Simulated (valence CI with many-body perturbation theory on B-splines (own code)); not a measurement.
Hyperfine factors and g values of Ac LXVII

Calculated by relativistic CI+MBPT: five valence electrons over a frozen Dirac-Fock core [Ar], radial functions for each j: 7 s, 7 p, 8 d, 6 f, 4 g, 1 h, with the one-electron correlation potential Σ1 (screened to all orders), the two-electron term Σ2, the three-electron term Σ3, Breit, model QED; selected single and double excitations, second order for the rest, scaled by the run's own slope (own B-spline code, finite nucleus).

No measured spectrum was set against this ion. As an estimate, large intervals hold to a few tenths of a per cent, small ones and those within an open d or f shell to about a per cent. Excitations out of the core, of the other parity, are not computed and may begin above about 321 eV (a cautious bound); beyond it only levels of the ground parity were kept, without lifetimes. Only levels of the ground parity were solved; by the run's estimate the other parity begins above the list, which can be wrong where configurations are misplaced.

A/g_I is the dipole constant over the nuclear g factor μ/I (μ in nuclear magnetons, uniformly magnetised nucleus), B/Q the quadrupole constant per barn. Both hold the static response of the core; the bare values leave it out. Large factors of s and p1/2 electrons are usually good to 5 to 10 %; those of open d and f shells near neutrality can be off by tens of per cent, and small factors of p3/2, d and f electrons come from cancelling terms and can be off by a factor of two or in sign, in half-filled shells by more. B is blank for J = 1/2, where it vanishes, and for nearly pure S terms. Energies count from the lowest level.

Levels are named by their leading jj configuration (3d3/2^4 stands for four electrons in 3d with j = 3/2), which in mixed levels can hold well under half, so a name can repeat and another be missing. Letters in brackets count levels of one name in rising energy.

| Level | E (eV) | g | A/g_I (MHz) | A/g_I bare | B/Q (MHz/b) | B/Q bare |
| --- | --- | --- | --- | --- | --- | --- |
| (3d3/2^4 3d5/2) J=5/2 | 0.00 | 1.223 | 73100 | 74800 | 148000 | 148000 |
| (3d3/2^3 3d5/2^2) J=5/2 [a] | 154.66 | 1.309 | 42000 | 44100 | 48100 | 48100 |
| (3d3/2^3 3d5/2^2) J=7/2 [a] | 168.19 | 1.156 | 83700 | 84900 | 154000 | 155000 |
| (3d3/2^3 3d5/2^2) J=11/2 | 168.72 | 1.082 | 110000 | 111000 | -14200 | -14800 |
| (3d3/2^3 3d5/2^2) J=3/2 [a] | 171.49 | 1.106 | 111000 | 112000 | 127000 | 128000 |
| (3d3/2^3 3d5/2^2) J=9/2 | 177.01 | 1.119 | 97500 | 98600 | 160000 | 161000 |
| (3d3/2^3 3d5/2^2) J=5/2 [b] | 182.74 | 1.115 | 100000 | 101000 | -16400 | -16400 |
| (3d3/2^3 3d5/2^2) J=7/2 [b] | 187.82 | 1.054 | 120000 | 121000 | -174000 | -175000 |
| (3d3/2^3 3d5/2^2) J=1/2 | 189.77 | 1.709 | -59800 | -55500 |  |  |
| (3d3/2^3 3d5/2^2) J=3/2 [b] | 212.97 | 0.803 | 192000 | 191000 | -176000 | -177000 |
| (3d3/2^2 3d5/2^3) J=5/2 [a] | 321.41 | 1.328 | 27100 | 29300 | 5370 | 5410 |
| (3d3/2^2 3d5/2^3) J=11/2 | 331.94 | 1.085 | 107000 | 107000 | 1420 | 1440 |
| (3d3/2^2 3d5/2^3) J=7/2 [a] | 332.61 | 1.202 | 70200 | 71800 | -3470 | -3500 |
| (3d3/2^2 3d5/2^3) J=9/2 [a] | 334.87 | 1.134 | 91600 | 92700 | -8900 | -8960 |
| (3d3/2^2 3d5/2^3) J=13/2 | 337.41 | 1.059 | 115000 | 116000 | -52.5 | -38.5 |
| (3d3/2^2 3d5/2^3) J=1/2 [a] | 343.04 | 0.399 | 325000 | 322000 |  |  |
| (3d3/2^2 3d5/2^3) J=3/2 [a] | 344.27 | 1.148 | 88600 | 89800 | 1600 | 1570 |
| (3d3/2^2 3d5/2^3) J=5/2 [b] | 344.89 | 1.016 | 128000 | 129000 | -7940 | -7950 |
| (3d3/2^2 3d5/2^3) J=9/2 [b] | 351.11 | 1.088 | 106000 | 107000 | 2170 | 2190 |
| (3d3/2^2 3d5/2^3) J=7/2 [b] | 354.06 | 0.973 | 143000 | 143000 | -2220 | -2240 |
| (3d3/2^2 3d5/2^3) J=3/2 [b] | 357.16 | 0.856 | 178000 | 178000 | 8450 | 8560 |
| (3d3/2^2 3d5/2^3) J=5/2 [c] | 357.98 | 1.043 | 120000 | 121000 | 7200 | 7190 |
| (3d3/2^2 3d5/2^3) J=7/2 [c] | 365.67 | 1.018 | 129000 | 129000 | 2030 | 2030 |
| (3d3/2^2 3d5/2^3) J=1/2 [b] | 366.31 | 1.728 | -89800 | -85500 |  |  |
| (3d3/2^2 3d5/2^3) J=9/2 [c] | 377.01 | 1.098 | 103000 | 104000 | 26600 | 26800 |
| (3d3/2^2 3d5/2^3) J=3/2 [c] | 397.14 | 1.169 | 81600 | 82900 | -22600 | -22700 |
| (3d3/2^2 3d5/2^3) J=5/2 [d] | 403.15 | 1.166 | 81500 | 82900 | 20000 | 20200 |
| (3d3/2 3d5/2^4) J=5/2 [a] | 502.00 | 1.253 | 47000 | 48700 | -56500 | -56600 |
| (3d3/2 3d5/2^4) J=7/2 [a] | 513.69 | 1.167 | 81900 | 83300 | -168000 | -169000 |
| (3d3/2 3d5/2^4) J=11/2 | 514.39 | 1.066 | 112000 | 112000 | 13200 | 13800 |
| (3d3/2 3d5/2^4) J=3/2 [a] | 517.92 | 1.016 | 118000 | 119000 | -131000 | -132000 |
| (3d3/2 3d5/2^4) J=9/2 | 523.83 | 1.109 | 98400 | 99400 | -180000 | -181000 |
| (3d3/2 3d5/2^4) J=5/2 [b] | 530.13 | 1.102 | 100000 | 101000 | 29000 | 29100 |
| (3d3/2 3d5/2^4) J=7/2 [b] | 534.62 | 1.021 | 124000 | 125000 | 192000 | 193000 |
| (3d3/2 3d5/2^4) J=1/2 | 542.52 | 1.431 | -41400 | -39000 |  |  |
| (3d3/2 3d5/2^4) J=3/2 [b] | 564.25 | 0.840 | 189000 | 189000 | 193000 | 194000 |

Q: Take the isotope of mass number 227, with I = 3/2, μ = 1.1 μN and Q = 1.74 b. What is the hyperfine structure of (3d3/2^3 3d5/2^2) J=7/2 [b]?

A: From the table A = 88200 MHz, B = -303000 MHz. Shifts from the centre of gravity in MHz: F = 2: -758000, F = 3: -277000, F = 4: 163000, F = 5: 387000.

Cost: the calculation behind this took 43 s (wall time) on one thread of Intel Xeon at 2.3 GHz. The host was shared, so the time is rough.
